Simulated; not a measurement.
Reactions of CH6BFOSSi (`C[Si](O)(S)BF`).

Isolated molecules relaxed with PBE0-D4/def2-TZVP; ΔE leaves out vibrations. CCSD(T)/CBS is the MP2 limit (def2-TZVPP, def2-QZVPP) plus CCSD(T) − MP2 in def2-TZVPP, frozen cores. This one scheme is used for every species. DFT in def2-TZVPP. For Br, Ge outer-core shells are correlated without core-valence functions, which leaves a few kJ/mol of doubt a bond. Scalar relativity is left out up to krypton. Each species was taken in one conformer, which may not be the lowest. Close contacts that the SMILES don't draw, and that count in the energies: F···Al 2.04 Å in `[OH][AlH][S]BF`; S···Al 2.50 Å in `C[Si](O)([AlH2])S`.

```json
{"reaction": "`C[Si](O)(S)BF` + `[SiH3]O[SiH2][SiH3]` → `FBO[SiH2][SiH3]` + `C[Si](O)([SiH3])S`", "CCSD/CBS(def2) (eV)": "-0.79", "B2PLYP (eV)": "-0.81"}
{"reaction": "`C[Si](O)(S)BF` + `FCCl` → `FBCF` + `C[Si](O)(S)Cl`", "CCSD/CBS(def2) (eV)": "-2.10", "B2PLYP (eV)": "-2.06"}
{"reaction": "`C[Si](O)(S)BF` + `ClBr` → `FBBr` + `C[Si](O)(S)Cl`", "CCSD/CBS(def2) (eV)": "-3.78", "B2PLYP (eV)": "-3.74"}
{"reaction": "`C[Si](O)(S)BF` → `BO[Si](C)(F)S`", "CCSD/CBS(def2) (eV)": "-1.86", "B2PLYP (eV)": "-1.84"}
{"reaction": "`C[Si](O)(S)BF` + H₂ → `C[SiH](O)S` + `BF`", "CCSD/CBS(def2) (eV)": "-0.59", "B2PLYP (eV)": "-0.60"}
{"reaction": "`C[Si](O)(S)BF` + `[OH][AlH][SH]` → `[OH][AlH][S]BF` + `C[SiH](O)S`", "CCSD/CBS(def2) (eV)": "-1.28", "B2PLYP (eV)": "-1.28"}
{"reaction": "`C[Si](O)(S)BF` + `[AlH2][CH2][GeH3]` → `C[Si](O)([AlH2])S` + `FB[CH2][GeH3]`", "CCSD/CBS(def2) (eV)": "-0.48", "B2PLYP (eV)": "-0.51"}
{"reaction": "`C[Si](O)(S)BF` + H₂S → `FBS` + `C[SiH](O)S`", "CCSD/CBS(def2) (eV)": "-1.17", "B2PLYP (eV)": "-1.22"}
{"reaction": "`C[Si](O)(S)BF` + CH₃OH → `C[SiH](O)S` + `COBF`", "CCSD/CBS(def2) (eV)": "-1.97", "B2PLYP (eV)": "-2.02"}
{"reaction": "`C[Si](O)(S)BF` + SiH₄ → `C[Si](O)([SiH3])S` + `BF`", "CCSD/CBS(def2) (eV)": "-0.27", "B2PLYP (eV)": "-0.25"}
```

Give the CCSD(T)/CBS values in the same order. (Best estimate.)

The calculation gave: -0.82, -2.07, -3.77, -1.83, -0.53, -1.32, -0.52, -1.18, -1.95, -0.28 eV.

Largest T1 diagnostic: 0.014, for `[OH][AlH][S]BF`.

Wall-clock times of runs on species here (2 to 13 atoms): PBE0-D4/def2-TZVPP single point (23 runs), 0.05 to 4.8 s each on 2 to 4 threads, plus one NVIDIA H100 GPU for 2 of the runs; PBE0-D4/def2-TZVP relaxation (22 runs), 0.15 s to 3.1 min each on 2 to 4 threads, plus one NVIDIA H100 GPU for 2 of the runs; MP2/def2-QZVPP single point (14 runs), 3.4 to 49 s each on 2 to 4 threads, plus one NVIDIA H100 GPU for 2 of the runs; PBE0-D4/def2-TZVP vibrational analysis (18 runs), 0.15 s to 3.7 min each on 2 to 4 threads. They ran on various AMD EPYC and Arm Neoverse processors (where recorded). Some hosts and some GPUs were shared, so the times are rough. The program was a development build.
